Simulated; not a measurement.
Cr3+, configuration [Ar] 3d1 4d2 (not the ground configuration). All-electron calculation, Dirac Kohn-Sham, PW91, spin-unpolarised, spherical densities, finite nucleus; open shells fill j = l - 1/2 first; Fermi nuclear charge, rms radius 3.6452 fm. Program: a radial shooting solver on a logarithmic mesh with Libxc functionals.

Spin-orbit splittings of the eigenvalues, e(l+1/2) - e(l-1/2), with zeta = 2 splitting/(2l+1) and mean radii in bohr:

| shell | occ. | splitting (eV) | zeta (eV) | <r> j=l-1/2 | <r> j=l+1/2 |
|---|---|---|---|---|---|
| 2p | 6 | 8.642 | 5.762 | 0.2579 | 0.2607 |
| 3p | 6 | 1.172 | 0.7811 | 0.8947 | 0.9016 |
| 3d | 1 | 0.1400 | 0.05598 | 0.9697 | 0.9717 |
| 4p | 0 | 0.1818 | 0.1212 | 2.458 | 2.472 |
| 4d | 2 | 0.01984 | 0.007937 | 3.062 | 3.065 |
| 4f | 0 | 0.0007446 | 0.0002127 | 3.838 | 3.838 |
| 5d | 0 | 0.007764 | 0.003106 | 5.886 | 5.890 |

Run time: the calculation behind this took 0.12 s on one thread (processor not recorded).
